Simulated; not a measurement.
HAl, SMILES `[AlH]` (charge 0, multiplicity 3).

Z-matrix (Å, degrees):
```
Al
H 1 1.6066
```
Charge 0, spin multiplicity 3.

Question: Give the CASSCF energy and the corrected energy for frozen-core SC-NEVPT2@CASSCF(2e,2o)/cc-pVTZ // B3LYP-D3(BJ)/def2-TZVP.

Answer: 
| Quantity | Result |
|---|---|
| CASSCF energy | -242.4173 Ha |
| corrected energy | -242.4597 Ha |

A triplet in a (2e,2o) space is a single configuration, so both active orbitals are singly occupied and the CASSCF energy equals the ROHF energy. This triplet is an excited state of AlH, whose ground state is a singlet.
